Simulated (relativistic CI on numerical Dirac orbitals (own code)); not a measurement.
## Radial parameters of Rn XLVI

These numbers are calculated, not measured: Dirac-Coulomb-Breit CI, separate exchange-only KLI orbitals for each configuration, model QED, unscaled Slater integrals (own radial code, finite nucleus).

Slater integrals F^k, G^k are unscaled and averaged over j, outside the closed core [Ar] 3d10; ζ comes from projecting the Hamiltonian with its Breit term on Σ l·s of the shell.

- 4s²4p⁶4d⁵: F^2(4d,4d) = 292330, F^4(4d,4d) = 199170, ζ(4d) = 129990 cm⁻¹; <r>(4d) = 0.3419, <r^2>(4d) = 0.1337 (bohr units).
- 4s²4p⁶4d⁴4f: F^2(4d,4d) = 292160, F^4(4d,4d) = 199050, ζ(4d) = 129850, F^2(4d,4f) = 295170, F^4(4d,4f) = 191620, G^1(4d,4f) = 292180, G^3(4d,4f) = 205000, G^5(4d,4f) = 151720, ζ(4f) = 25699 cm⁻¹; <r>(4d) = 0.3421, <r^2>(4d) = 0.1339, <r>(4f) = 0.3162, <r^2>(4f) = 0.113 (bohr units).
- 4s²4p⁵4d⁶: ζ(4p) = 1.0644e+06, F^2(4d,4d) = 292260, F^4(4d,4d) = 199120, F^2(4p,4d) = 292470, G^1(4p,4d) = 360980, G^3(4p,4d) = 231540, ζ(4d) = 129580 cm⁻¹; <r>(4p) = 0.3415, <r^2>(4p) = 0.1323, <r>(4d) = 0.3419, <r^2>(4d) = 0.1338 (bohr units).

Problem. Give the Racah parameters of the d shell in 4s²4p⁶4d⁵.

Solution. B = F²/49 − 5F⁴/441 = 3708 cm⁻¹ and C = 35F⁴/441 = 15807 cm⁻¹.

Averages of the first 9 configurations, taken without configuration mixing, which lowers the lowest level and can move excited configurations by several eV; other configurations of the list can lie among them:

| Configuration | Parity | States | Average energy above the lowest level (eV) |
| --- | --- | --- | --- |
| 4s²4p⁶4d⁵ | even | 252 | 83.8 |
| 4s²4p⁶4d⁴4f | odd | 2940 | 359.5 |
| 4s²4p⁵4d⁶ | odd | 1260 | 394.8 |
| 4s4p⁶4d⁵4f | odd | 7056 | 947.2 |
| 4p⁶4d⁷ | even | 120 | 1270.0 |
| 4p⁵4d⁸ | odd | 270 | 1577.1 |
| 4s²4p⁶4d³5s² | even | 120 | 1527.0 |
| 4s²4p⁶4d²4f5s² | odd | 630 | 1801.4 |
| 4s4p⁶4d³4f5s² | odd | 3360 | 2390.0 |

The calculation behind this took 1.9 s (wall time) on one thread of Arm Neoverse N1. The host was shared with other jobs, which can slow a run.
